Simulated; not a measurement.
Task: Species: Fm33+. Configuration: [Kr] 4d10 4f14 5s2 5p5. All-electron calculation, non-relativistic Kohn-Sham, PBE, spin-polarised, spherical densities, point nucleus; open shells are filled with parallel spins first (spin-orbit coupling, left out, can overturn this in heavy ions); relativity is left out, which matters for an element this heavy. Program: a radial shooting solver on a logarithmic mesh with Libxc functionals. Some entries of the table are withheld. Estimate them.

orbital,occ.,eigenvalue (Ry),<r^2> (bohr^2),<r> (bohr)
1s up,1,-8854.481,0.0003050,0.01511
1s down,1,-8854.454,0.0003050,0.01511
2s up,1,-1623.077,0.004652,0.06304
2s down,1,-1623.064,0.004652,0.06304
2p up,3,-1577.186,0.003408,0.05310
2p down,3,-1577.163,0.003408,0.05310
3s up,1,-473.7806,0.02759,0.1557
3s down,1,-473.7648,0.02759,0.1557
3p up,3,-450.9769,0.02505,0.1473
3p down,3,-450.9571,0.02505,0.1473
3d up,5,-408.4694,0.01878,0.1272
3d down,5,-408.4502,0.01878,0.1272
4s up,1,-175.5462,0.1182,0.3245
4s down,1,-175.5153,0.1182,0.3244
4p up,3,-164.6660,0.1172,0.3220
4p down,3,-164.6327,0.1171,0.3219
4d up,5,-144.3496,0.1128,0.3140
4d down,5,-144.3153,0.1128,0.3139
4f up,7,-116.0897,0.09854,0.2927
4f down,7,-116.0570,0.09845,0.2926
5s up,1,-86.57153,0.4036,0.6026
5s down,1,-86.38692,0.4037,0.6026
5p up,3,-81.68788,(1),0.6118
5p down,2,-81.50412,(2),0.6119
5d up,0,-72.80440,0.4449,(3)
5d down,0,-72.62534,0.4452,(4)
6s up,0,-51.95945,1.058,0.9765
6s down,0,-51.88283,1.060,0.9771

Result: 
(1) 5p up <r^2> (bohr^2): 0.4175
(2) 5p down <r^2> (bohr^2): 0.4176
(3) 5d up <r> (bohr): 0.6296
(4) 5d down <r> (bohr): 0.6297

The calculation behind this took 0.19 s of wall time on one thread (processor not recorded).
